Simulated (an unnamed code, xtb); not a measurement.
# Two isomers of C4H3F3S

Structure X is `CC(=C=S)C(F)(F)F`, a singlet and structure Y is `FC(F)(F)CC=C=S`, a singlet. Both are isolated molecules in the gas phase, relaxed with PBE-D3(BJ)/def2-SVP; each stands in its lowest conformer found.

**Question.** Which of the two would you expect CCSD(T)/def2-SVP + ΔMP2/def2-TZVPP electronic energies to favour?

**Answer.** Not settled: CCSD(T)/def2-SVP + ΔMP2/def2-TZVPP gives E(Y) − E(X) = −0.050 eV, but this leans on the basis-set step: CCSD(T) alone gives −0.007 eV.

The same difference at several levels:

| level | geometry | E(Y) − E(X) (eV) | departure from the last row (eV) | job, with rough time for the two |
| --- | --- | --- | --- | --- |
| GFN2-xTB | GFN2-xTB | +0.040 | +0.090 | optimisation |
| HF/STO-3G | GFN2-xTB | +0.118 | +0.169 | single point, 0.38 s |
| r2SCAN-D4/def2-SVP | GFN2-xTB | +0.012 | +0.062 | single point, 3.5 s |
| PBE-D3(BJ)/def2-SVP | PBE-D3(BJ)/def2-SVP | +0.018 | +0.069 | optimisation, 19 s |
| HF/def2-SVP | PBE-D3(BJ)/def2-SVP | −0.119 | −0.069 | part of the CCSD(T) run |
| MP2/def2-SVP | PBE-D3(BJ)/def2-SVP | +0.023 | +0.074 | part of the CCSD(T) run |
| CCSD(T)/def2-SVP | PBE-D3(BJ)/def2-SVP | −0.007 | +0.043 | single point |
| CCSD(T)/def2-SVP + ΔMP2/def2-TZVPP | PBE-D3(BJ)/def2-SVP | −0.050 |  | single point, 67 s |

As drawn, both hold the same kinds of bond in the same numbers. Structure X has 1 methyl group, Y 0.

GFN2-xTB, HF/STO-3G, MP2/def2-SVP put the two in the other order. r2SCAN-D4/def2-SVP, PBE-D3(BJ)/def2-SVP, CCSD(T)/def2-SVP find them nearly level. The largest departure from CCSD(T)/def2-SVP + ΔMP2/def2-TZVPP is that of HF/STO-3G, 0.169 eV. The last row adds to CCSD(T) the change of the MP2 difference between the two basis sets, here −0.043 eV.

With thermal terms from frequencies at re-optimised GFN2-xTB minima (ideal gas, soft modes damped towards free rotors, one conformer each, 298.15 K, 1 atm): on the last row, ΔE + ΔZPE = −0.056, ΔH = −0.065, ΔG = −0.050 eV.

The correlated steps freeze 12 core orbitals. Run with the unnamed code, xtb 6.7.1; the last row on 4 threads of Arm Neoverse V1 on a shared host.

Wall time of the runs with 11 atoms in the input: unnamed code (10 runs), 0.18 to 26 s each. They ran on 4 threads of Arm Neoverse V1. The times give a sense of scale. The machines were shared, so the times are rough. The unnamed code was a development build.
